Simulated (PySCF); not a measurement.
Cost of excited-state runs on SMILES c1(F)p(N(C)C)ccc1, C$_{6}$H$_{9}$FNP

Geometry (Å), atoms numbered from 1 in this order:
```xyz
18

C    -2.379   -0.984   -0.040
N    -1.177   -0.260    0.327
C    -1.191    1.125   -0.101
P     0.284   -1.126    0.300
C     1.273   -0.559   -1.122
C     2.380    0.090   -0.726
C     2.450    0.357    0.692
C     1.359   -0.077    1.343
F     1.181    0.033    2.667
H    -3.232   -0.542    0.480
H    -2.580   -0.954   -1.118
H    -2.281   -2.023    0.268
H    -1.210    1.232   -1.192
H    -2.079    1.609    0.310
H    -0.306    1.629    0.285
H     1.067   -0.859   -2.137
H     3.162    0.426   -1.390
H     3.270    0.889    1.145
```

PySCF with density fitting, on 1 thread of an Arm Neoverse N1, shared host. Command: `OMP_NUM_THREADS=1 python excited_run.py task.json out`

How long does this run take, and how much memory?
- magnetisability and related constants, HF/pcSseg-1; writes grids


| run | level | basis functions | wall time | peak memory (GiB) |
| --- | --- | --- | --- | --- |
| magnetisability and related constants | HF/pcSseg-1 | 205 | 59 s | 0.92 |

Times from a shared host are rough.
